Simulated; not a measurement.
Reaction (redistribution): `[OH][Al]([Cl])[O][SiH3]` + `C[SiH](C)Br` → `[OH][Al]([Cl])[Br]` + `C[SiH](C)O[SiH3]`

Program: an electronic-structure code. Geometries: PBE0-D4/def2-TZVP. ΔE: electronic, gas phase. CBS: MP2 limit from def2 TZ/QZ plus the TZ coupled-cluster correction, frozen cores. Functionals use def2-TZVPP. For Br outer-core shells are correlated without core-valence functions, which leaves a few kJ/mol of doubt a bond. Scalar relativity is left out up to krypton. One conformer a species, not always the lowest.

(1) Is it downhill or uphill in electronic energy at CCSD(T)/CBS, and by how much? (Best estimate.)

(2) What do these levels give: PBE-D4, PBE0, MP2/def2-TZVPP, CCSD/def2-TZVPP, HF/CBS(def2), CCSD/CBS(def2)? (An estimate is asked.)

Largest T1 diagnostic among the species: 0.011.

## Answers

(1) The calculation gave: Downhill: ΔE = -11.9 kJ/mol.

(2) Computed: PBE-D4 -10.7, PBE0 -11.3, MP2/def2-TZVPP -10.0, CCSD/def2-TZVPP -12.6, HF/CBS(def2) -17.8, CCSD/CBS(def2) -12.2 kJ/mol.

In def2-TZVPP, CCSD(T) changes the Hartree–Fock value by +5.6 kJ/mol (the triples alone add +0.4 kJ/mol) and MP2 changes it by +7.9 kJ/mol.

Wall times of runs on species here: PBE0-D4/def2-TZVP vibrational analysis (3 runs), 1.9 to 2.7 min each. They ran on 2 to 4 threads of Arm Neoverse V1 or Intel Xeon at 2.6 GHz (where recorded). Some shared hosts; development build.
